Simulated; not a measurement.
Reactions of `C[O][Ge]([O]C)([O]C)[O]C`.

Computed with an electronic-structure code on PBE0-D4/def2-TZVP structures; ΔE is electronic, products minus reactants. CCSD(T)/CBS is the MP2 limit (def2-TZVPP, def2-QZVPP) plus CCSD(T) − MP2 in def2-TZVPP, frozen cores. This one scheme is used for every species, atoms too. DFT in def2-TZVPP. No spin–orbit coupling; open shells (•) take unrestricted orbitals. Spin–orbit coupling would lower the free atoms: a little for C, O; clearly for Ge. Bonds to Ge, Se are less sure, by a few kJ/mol each and by 10 to 20 or more in all where they break to atoms, as the def2 sets lack core-valence functions. Scalar relativity is left out up to krypton. One conformer a species, not always the lowest.

```json
{"reaction": "`C[O][Ge]([O]C)([O]C)[O]C` → `[CH2]` (triplet) + `C[O][Ge]([OH])([O]C)[O]C`", "ωB97M-V (kJ/mol)": "383", "ωB97X-V (kJ/mol)": "394"}
{"reaction": "`C[O][Ge]([O]C)([O]C)[O]C` → 4 C• + Ge• + 12 H• + 4 O•", "ωB97M-V (kJ/mol)": "8074", "ωB97X-V (kJ/mol)": "8091"}
{"reaction": "`C[O][Ge]([O]C)([O]C)[O]C` + `CC(=N)Cl` → `C/N=C(/C)Cl` + `C[O][Ge]([OH])([O]C)[O]C`", "ωB97M-V (kJ/mol)": "-35", "ωB97X-V (kJ/mol)": "-33"}
{"reaction": "`C[O][Ge]([O]C)([O]C)[O]C` + trichlorosilane → `C[O][Ge]([O]C)([O]C)[Si](Cl)(Cl)Cl` + CH₃OH", "ωB97M-V (kJ/mol)": "32", "ωB97X-V (kJ/mol)": "34"}
{"reaction": "`C[O][Ge]([O]C)([O]C)[O]C` + CH₃NH₂ → `C[NH][Ge]([O]C)([O]C)[O]C` + CH₃OH", "ωB97M-V (kJ/mol)": "20", "ωB97X-V (kJ/mol)": "21"}
{"reaction": "`C[O][Ge]([O]C)([O]C)[O]C` + `N[SiH](N)N` → `CN[SiH](N)N` + `C[O][Ge]([OH])([O]C)[O]C`", "ωB97M-V (kJ/mol)": "-15", "ωB97X-V (kJ/mol)": "-14"}
{"reaction": "`C[O][Ge]([O]C)([O]C)[O]C` + `OC=S` → `COC=S` + `C[O][Ge]([OH])([O]C)[O]C`", "ωB97M-V (kJ/mol)": "-15", "ωB97X-V (kJ/mol)": "-15"}
{"reaction": "`C[O][Ge]([O]C)([O]C)[O]C` + `C[SeH]` → `C[O][Ge]([O]C)([O]C)[Se]C` + CH₃OH", "ωB97M-V (kJ/mol)": "-27", "ωB97X-V (kJ/mol)": "-23"}
{"reaction": "`C[O][Ge]([O]C)([O]C)[O]C` + `O[SiH](F)S` → `CS[SiH](O)F` + `C[O][Ge]([OH])([O]C)[O]C`", "ωB97M-V (kJ/mol)": "-42", "ωB97X-V (kJ/mol)": "-40"}
{"reaction": "`C[O][Ge]([O]C)([O]C)[O]C` + H₂O → `C[O][Ge]([OH])([O]C)[O]C` + CH₃OH", "ωB97M-V (kJ/mol)": "0", "ωB97X-V (kJ/mol)": "0"}
```

Question: Give the CCSD(T)/CBS values in the same order. (Best estimate.)

Answer: the program gave: 379, 8092, -37, 34, 20, -14, -15, -29, -44, 4 kJ/mol.

Largest T1 diagnostic: 0.018, for `OC=S`.

Wall-clock times of runs on species here (3 to 22 atoms): PBE0-D4/def2-TZVPP single point (19 runs), 0.2 to 6 s each on 2 to 6 threads, plus one NVIDIA H100 GPU for 5 of the runs; wB97M-V/def2-TZVPP single point (19 runs), 0.55 to 14 s each on 2 to 6 threads, plus one NVIDIA H100 GPU for 5 of the runs; MP2/def2-QZVPP single point (14 runs), 4.9 to 32 s each on 2 to 6 threads, plus one NVIDIA H100 GPU for 5 of the runs; PBE0-D4/def2-TZVP vibrational analysis (12 runs), 0.8 s to 3.1 min each on 2 to 4 threads. They ran on various AMD EPYC, Arm Neoverse and Intel Xeon processors (where recorded). Some hosts and some GPUs were shared, so the times are rough. The program was a development build.
